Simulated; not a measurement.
Dispersion coefficients C6 (hartree bohr^6) between ground-configuration atoms and ions, from the Casimir-Polder integral (3/pi) of alpha_A(iw) alpha_B(iw). Method: scalar-relativistic Kohn-Sham, exchange-only LDA, spin-polarised, spherical densities, finite nucleus; open shells are filled with parallel spins first (spin-orbit coupling, left out, can overturn this in heavy ions); Fermi nuclear charge, rms radius of each element as measured or else 0.836 A^(1/3) + 0.57 fm; computed with a radial shooting solver on a logarithmic mesh with Libxc functionals. Response by self-consistent Sternheimer equations with the Hartree and adiabatic exchange-only LDA kernel, the relativistic mass of each level held fixed and spin-orbit coupling left out. For heavy and open-shell atoms this level of theory can miss by tens of per cent.

C6     K+     Es     Cd      C     Cu
K+  25.70
Es  165.3   1825
Cd  92.42  874.5  439.2
C   36.59  312.7  162.5  61.78
Cu  71.38  727.1  357.4  130.3  293.8

Static polarisabilities (bohr^3): K+ ([Ar]) 5.918, Es ([Rn] 5f11 7s2) 126.4, Cd ([Kr] 4d10 5s2) 48.55, C ([He] 2s2 2p2) 14.87, Cu ([Ar] 3d10 4s1) 44.51. The combination rule 2 Ca Cb / ((alpha_b/alpha_a) Ca + (alpha_a/alpha_b) Cb) gives 85.38 for Cd-K+, against 92.42 from the integral.

Run times: 5 timed runs behind this took 0.18 to 2.3 s of wall time each (median 0.64 s), on one thread (processor not recorded).
